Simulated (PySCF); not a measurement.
C₂H₉AlO₃ (SMILES CO.[CH3][Al]([OH])[OH]), singlet, geometry from GFN2-xTB (such geometries of metal compounds can be far from the true shape); CASSCF(6,8)/STO-3G in PySCF.

Input for PySCF:
```python
from pyscf import gto, scf, mcscf
import numpy

mol = gto.M(
    atom='''
Al    0.161598    0.048565    0.654169
C     1.651870    1.317375    0.200624
H     2.302349    0.957223   -0.597087
H     2.299474    1.465384    1.064817
H     1.315640    2.311962   -0.093700
O     0.608908   -1.541859    0.804436
H     0.932496   -2.401017    1.018928
O    -1.149033    0.725689    1.436818
H    -1.683346    1.074138    2.131880
C    -0.554637   -0.576097   -2.315877
O    -0.818657   -0.041474   -1.040370
H    -1.397843   -1.172483   -2.674439
H     0.316114   -1.216600   -2.198616
H    -0.326428    0.211218   -3.038550
H    -1.572364    0.552321   -1.032976
''',
    basis='sto-3g',
    charge=0,
    spin=0,
    verbose=4,
)

mf = scf.RHF(mol)
mf.kernel()
mc = mcscf.CASSCF(mf, 8, 6)
mc.fix_spin_(ss=0.0)
mc.kernel()
occ = numpy.linalg.eigvalsh(mc.fcisolver.make_rdm1(mc.ci, mc.ncas, mc.nelecas))[::-1]
ss = mc.fcisolver.spin_square(mc.ci, mc.ncas, mc.nelecas)[0]
print('natural occupations', occ.round(4), ' <S^2>', round(ss, 4))
```

The log (banner, timings and long lists left out):

```
PySCF version 2.14.0

[INPUT] verbose = 4
[INPUT] num. atoms = 15
[INPUT] num. electrons = 58
[INPUT] charge = 0
[INPUT] spin (= nelec alpha-beta = 2S) = 0
[INPUT] symmetry False subgroup None
[INPUT] Mole.unit = angstrom
[INPUT] Symbol           X                Y                Z      unit          X                Y                Z       unit  Magmom
[...]
nuclear repulsion = 325.110609853683
number of shells = 29
number of NR pGTOs = 129
number of NR cGTOs = 43
basis = sto-3g
ecp = {}

******** <class 'pyscf.scf.hf.RHF'> ********
method = RHF
initial guess = minao
damping factor = 0
level_shift factor = 0
DIIS = <class 'pyscf.scf.diis.CDIIS'>
diis_start_cycle = 1
diis_space = 8
diis_damp = 0
SCF conv_tol = 1e-09
SCF conv_tol_grad = None
SCF max_cycles = 50
direct_scf = True
direct_scf_tol = 1e-13
Set gradient conv threshold to 3.16228e-05
Initial guess from minao.
init E= -541.069168713029
[...]
cycle= 1 E= -540.456559172032  delta_E= 0.613  |g|= 0.705  |ddm|= 4.36
[...]
cycle= 2 E= -540.635250095873  delta_E= -0.179  |g|= 0.118  |ddm|= 1.11
[...]
cycle= 3 E= -540.6401561035  delta_E= -0.00491  |g|= 0.0233  |ddm|= 0.181
[...]
cycle= 4 E= -540.640430935843  delta_E= -0.000275  |g|= 0.00384  |ddm|= 0.0479
[...]
cycle= 5 E= -540.640438059884  delta_E= -7.12e-06  |g|= 0.000705  |ddm|= 0.00824
[...]
cycle= 6 E= -540.640438323181  delta_E= -2.63e-07  |g|= 0.00018  |ddm|= 0.00143
[...]
cycle= 7 E= -540.640438344258  delta_E= -2.11e-08  |g|= 3.01e-05  |ddm|= 0.000472
[...]
cycle= 8 E= -540.640438344966  delta_E= -7.08e-10  |g|= 7.12e-06  |ddm|= 9.25e-05
[...]
Extra cycle  E= -540.640438345001  delta_E= -3.47e-11  |g|= 2.94e-06  |ddm|= 1.7e-05
converged SCF energy = -540.640438345001

******** <class 'pyscf.mcscf.mc1step.CASSCF'> ********
CAS (3e+3e, 8o), ncore = 26, nvir = 9
max_cycle_macro = 50
max_cycle_micro = 4
conv_tol = 1e-07
conv_tol_grad = None
orbital rotation max_stepsize = 0.02
orbital rotation threshold for CI restart = 0.01
augmented hessian ah_max_cycle = 30
augmented hessian ah_conv_tol = 1e-12
augmented hessian ah_linear dependence = 1e-14
augmented hessian ah_level shift = 1e-08
augmented hessian ah_start_tol = 2.5
augmented hessian ah_start_cycle = 3
augmented hessian ah_grad_trust_region = 3
kf_trust_region = 3
kf_interval = 4
ci_response_space = 4
ci_grad_trust_region = 3
with_dep4 0
natorb = False
canonicalization = True
sorting_mo_energy = False
ao2mo_level = 2
internal_rotation = False
******** <class 'pyscf.fci.addons.SpinPenaltyFCISolver'> ********
max. cycles = 50
conv_tol = 1e-08
davidson only = True
linear dependence = 1e-12
level shift = 0.001
max iter space = 12
nroots = 1
pspace_size = 400
spin = None
CASCI E = -540.643682971600  S^2 = 0.0000000
Set conv_tol_grad to 0.000316228
macro iter   1 ( 21 JK    4 micro), CASSCF E = -540.645299967385  dE = -1.61699578e-03  S^2 = 0.0000000
               |grad[o]|=0.00808  |grad[c]|=0.0123  |ddm|=0.0169  |maxRot[o]|=0.176
macro iter   2 ( 21 JK    4 micro), CASSCF E = -540.649303359703  dE = -4.00339232e-03  S^2 = 0.0000000
               |grad[o]|=0.00726  |grad[c]|=0.00808  |ddm|=0.0192  |maxRot[o]|=0.193
macro iter   3 ( 21 JK    4 micro), CASSCF E = -540.651939273223  dE = -2.63591352e-03  S^2 = 0.0000000
               |grad[o]|=0.00891  |grad[c]|=0.00685  |ddm|=0.00909  |maxRot[o]|=0.126
macro iter   4 ( 21 JK    4 micro), CASSCF E = -540.652986282651  dE = -1.04700943e-03  S^2 = 0.0000000
               |grad[o]|=0.00733  |grad[c]|=0.0164  |ddm|=0.00829  |maxRot[o]|= 0.08
macro iter   5 ( 21 JK    4 micro), CASSCF E = -540.654196313208  dE = -1.21003056e-03  S^2 = 0.0000000
               |grad[o]|=0.00618  |grad[c]|=0.00814  |ddm|=0.00301  |maxRot[o]|=0.0974
macro iter   6 ( 12 JK    3 micro), CASSCF E = -540.655728372120  dE = -1.53205891e-03  S^2 = 0.0000000
               |grad[o]|=0.00549  |grad[c]|=0.0157  |ddm|=0.0286  |maxRot[o]|=0.118
macro iter   7 ( 21 JK    4 micro), CASSCF E = -540.657259879440  dE = -1.53150732e-03  S^2 = 0.0000000
               |grad[o]|=0.00672  |grad[c]|=0.0285  |ddm|=0.0267  |maxRot[o]|=0.135
macro iter   8 (  7 JK    2 micro), CASSCF E = -540.658783554184  dE = -1.52367474e-03  S^2 = 0.0000000
               |grad[o]|=0.00856  |grad[c]|=0.00274  |ddm|=0.0079  |maxRot[o]|=0.0646
macro iter   9 (  7 JK    2 micro), CASSCF E = -540.660185523343  dE = -1.40196916e-03  S^2 = 0.0000000
               |grad[o]|=0.00787  |grad[c]|=0.00795  |ddm|=0.0107  |maxRot[o]|=0.0698
macro iter  10 ( 21 JK    4 micro), CASSCF E = -540.660709509580  dE = -5.23986237e-04  S^2 = 0.0000000
               |grad[o]|=0.00718  |grad[c]|=0.0066  |ddm|=0.00536  |maxRot[o]|=0.0535
macro iter  11 (  7 JK    2 micro), CASSCF E = -540.661845691655  dE = -1.13618207e-03  S^2 = 0.0000000
               |grad[o]|=0.00519  |grad[c]|=0.00878  |ddm|=0.0104  |maxRot[o]|=0.0645
macro iter  12 ( 21 JK    4 micro), CASSCF E = -540.663201553228  dE = -1.35586157e-03  S^2 = 0.0000000
               |grad[o]|=0.0047  |grad[c]|=0.0272  |ddm|=0.0329  |maxRot[o]|=0.164
macro iter  13 ( 21 JK    4 micro), CASSCF E = -540.666291860603  dE = -3.09030737e-03  S^2 = 0.0000000
               |grad[o]|=0.0071  |grad[c]|=0.0488  |ddm|=0.0396  |maxRot[o]|=0.134
macro iter  14 ( 17 JK    4 micro), CASSCF E = -540.670974464321  dE = -4.68260372e-03  S^2 = 0.0000000
               |grad[o]|=0.0111  |grad[c]|=0.0662  |ddm|=0.0393  |maxRot[o]|=  0.1
macro iter  15 ( 21 JK    4 micro), CASSCF E = -540.672878247557  dE = -1.90378324e-03  S^2 = 0.0000000
               |grad[o]|=0.0119  |grad[c]|=0.0392  |ddm|=0.0163  |maxRot[o]|=0.0697
macro iter  16 ( 21 JK    4 micro), CASSCF E = -540.674288804509  dE = -1.41055695e-03  S^2 = 0.0000000
               |grad[o]|=0.0104  |grad[c]|=0.0235  |ddm|=0.00752  |maxRot[o]|=0.0585
macro iter  17 ( 21 JK    4 micro), CASSCF E = -540.675173311259  dE = -8.84506750e-04  S^2 = 0.0000000
               |grad[o]|=0.00839  |grad[c]|=0.0181  |ddm|=0.00484  |maxRot[o]|=0.0645
macro iter  18 ( 21 JK    4 micro), CASSCF E = -540.676937235183  dE = -1.76392392e-03  S^2 = 0.0000000
               |grad[o]|=0.00704  |grad[c]|=0.0114  |ddm|=0.00307  |maxRot[o]|=0.134
macro iter  19 ( 21 JK    4 micro), CASSCF E = -540.677740447624  dE = -8.03212441e-04  S^2 = 0.0000000
               |grad[o]|=0.00532  |grad[c]|=0.0189  |ddm|=0.00568  |maxRot[o]|=0.153
macro iter  20 ( 21 JK    4 micro), CASSCF E = -540.678195668082  dE = -4.55220458e-04  S^2 = 0.0000000
               |grad[o]|=0.00491  |grad[c]|=0.0263  |ddm|=0.00653  |maxRot[o]|=0.165
macro iter  21 ( 21 JK    4 micro), CASSCF E = -540.678533098773  dE = -3.37430691e-04  S^2 = 0.0000000
               |grad[o]|=0.00509  |grad[c]|=0.0153  |ddm|=0.00265  |maxRot[o]|=0.123
macro iter  22 ( 21 JK    4 micro), CASSCF E = -540.679251701460  dE = -7.18602687e-04  S^2 = 0.0000000
               |grad[o]|=0.0044  |grad[c]|=0.0112  |ddm|=0.0018  |maxRot[o]|=0.223
macro iter  23 ( 21 JK    4 micro), CASSCF E = -540.679916177006  dE = -6.64475546e-04  S^2 = 0.0000000
               |grad[o]|=0.00357  |grad[c]|=0.00514  |ddm|=0.00222  |maxRot[o]|=0.308
macro iter  24 (  7 JK    2 micro), CASSCF E = -540.680384136807  dE = -4.67959801e-04  S^2 = 0.0000000
               |grad[o]|=0.00302  |grad[c]|=0.00823  |ddm|=0.00439  |maxRot[o]|=0.0699
macro iter  25 ( 21 JK    4 micro), CASSCF E = -540.680247237961  dE =  1.36898846e-04  S^2 = 0.0000000
               |grad[o]|=0.00217  |grad[c]|=0.00908  |ddm|=0.00261  |maxRot[o]|=0.106
macro iter  26 ( 21 JK    4 micro), CASSCF E = -540.680554574208  dE = -3.07336247e-04  S^2 = 0.0000000
               |grad[o]|=0.00328  |grad[c]|=0.00555  |ddm|=0.000853  |maxRot[o]|=0.0865
macro iter  27 ( 19 JK    4 micro), CASSCF E = -540.680626940524  dE = -7.23663156e-05  S^2 = 0.0000000
               |grad[o]|=0.0019  |grad[c]|=0.0045  |ddm|=0.000746  |maxRot[o]|=0.0265
macro iter  28 ( 16 JK    4 micro), CASSCF E = -540.680715692078  dE = -8.87515544e-05  S^2 = 0.0000000
               |grad[o]|=0.00139  |grad[c]|=0.0042  |ddm|=0.000677  |maxRot[o]|=0.0278
macro iter  29 ( 17 JK    4 micro), CASSCF E = -540.680702987104  dE =  1.27049741e-05  S^2 = 0.0000000
               |grad[o]|=0.000753  |grad[c]|=0.00418  |ddm|=0.00182  |maxRot[o]|=0.0779
macro iter  30 ( 21 JK    4 micro), CASSCF E = -540.680723955542  dE = -2.09684380e-05  S^2 = 0.0000000
               |grad[o]|=0.00106  |grad[c]|=0.00274  |ddm|=0.000451  |maxRot[o]|=0.021
macro iter  31 ( 17 JK    4 micro), CASSCF E = -540.680710878835  dE =  1.30767069e-05  S^2 = 0.0000000
               |grad[o]|=0.000737  |grad[c]|=0.00322  |ddm|=0.00108  |maxRot[o]|=0.0117
macro iter  32 ( 11 JK    2 micro), CASSCF E = -540.680740791207  dE = -2.99123720e-05  S^2 = 0.0000000
               |grad[o]|=0.00093  |grad[c]|=0.000785  |ddm|=0.000354  |maxRot[o]|=0.011
macro iter  33 ( 17 JK    4 micro), CASSCF E = -540.680748436406  dE = -7.64519848e-06  S^2 = 0.0000000
               |grad[o]|=0.000505  |grad[c]|=0.00183  |ddm|=0.00111  |maxRot[o]|=0.0268
macro iter  34 ( 15 JK    3 micro), CASSCF E = -540.680758342392  dE = -9.90598653e-06  S^2 = 0.0000000
               |grad[o]|=0.000469  |grad[c]|=0.000662  |ddm|=0.000316  |maxRot[o]|=0.0167
macro iter  35 (  5 JK    1 micro), CASSCF E = -540.680759349985  dE = -1.00759257e-06  S^2 = 0.0000000
               |grad[o]|=0.00013  |grad[c]|=0.000628  |ddm|=0.000147  |maxRot[o]|=0.0048
macro iter  36 (  6 JK    1 micro), CASSCF E = -540.680759609173  dE = -2.59188027e-07  S^2 = 0.0000000
               |grad[o]|=7.1e-05  |grad[c]|=0.000435  |ddm|=0.000127  |maxRot[o]|=0.00522
macro iter  37 (  5 JK    1 micro), CASSCF E = -540.680759750845  dE = -1.41672217e-07  S^2 = 0.0000000
               |grad[o]|=5.81e-05  |grad[c]|=0.000333  |ddm|=0.0001  |maxRot[o]|=0.00429
macro iter  38 (  3 JK    1 micro), CASSCF E = -540.680759840373  dE = -8.95282710e-08  S^2 = 0.0000000
               |grad[o]|=4.36e-05  |grad[c]|=0.000266  |ddm|=7.69e-05  |maxRot[o]|=0.00338
1-step CASSCF converged in  38 macro (629 JK 128 micro) steps
CASSCF canonicalization
Density matrix diagonal elements [1.99134011 1.97934853 1.98144812 0.01092632 0.01203517 0.00784202
 0.0120479  0.00501183]
CASSCF energy = -540.680759840373
CASCI E = -540.680759840373  E(CI) = -9.45704443394800  S^2 = 0.0000000
natural occupations [1.9935e+00 1.9809e+00 1.9786e+00 1.9800e-02 1.8900e-02 6.5000e-03
 1.0000e-03 7.0000e-04]  <S^2> 0.0
```
